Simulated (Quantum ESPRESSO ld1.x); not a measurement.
Values are calculated unless marked as measured or tabulated.
Task: Coulomb parameter of the 3d shell of the manganese ion Mn2+ in the model configuration [Ar] 3d4 4p1, as a second difference U = [E(n + 0.5) + E(n - 0.5) - 2 E(n)] / (0.5)^2 with all orbitals relaxed. "Bare": the charge of the atom changes with n. "Screened": the 4p shell takes up the change at fixed total charge, which measures U(3d,3d) + U(4p,4p) - 2 U(3d,4p). Level of theory: scalar-relativistic Kohn-Sham, LDA (Slater exchange, VWN5 correlation), spin-unpolarised, spherical densities, point nucleus (ld1.x of Quantum ESPRESSO 7.5). Estimate both.

Result: U(bare) = 16.702 eV, U(screened by 4p) = 5.186 eV, against the Slater integral F0(3d,3d) = 23.637 eV with frozen orbitals.

Run times: 5 timed runs behind this took 0.81 to 1.1 s of wall time each (median 1 s), on one thread (processor not recorded).
